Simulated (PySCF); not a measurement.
## Removal energies of Ac⁺ from EOM-IP-GCCSD

Reference: closed-shell Ac⁺, [Rn] 7s2; one electron is removed. Calculated with PySCF 2.14, two-component X2C-1e with screened spin-orbit coupling, dyall-v2z with one added diffuse shell each of s, p, d, f type (27s24p18d11f, 266 functions); frozen [Xe] 4f14; the 228 highest virtual spinors dropped; of the others 106 kept and the rest restored at second order. No Breit or QED terms. Binding energies in eV.

```json
{"level": "6p1/2", "Koopmans": "38.150", "second order": "37.598", "EOM-CCSD": "37.315"}
{"level": "6p3/2", "Koopmans": "30.559", "second order": "30.220", "EOM-CCSD": "30.030"}
{"level": "7s1/2", "Koopmans": "10.695", "second order": "11.666", "EOM-CCSD": "11.648"}
```

For comparison, the ionisation energy of Ac⁺ is 11.75 ± 0.03 eV (semi-empirical (NIST evaluation); NIST Atomic Spectra Database, ionization energies).

Only part of the computed levels is shown.

Timing: the PySCF run behind this lasted 17 s of wall time on 8 threads of Intel Xeon 6975P-C. The host was shared with other jobs. Work shared with other runs, such as the integrals, isn't counted.
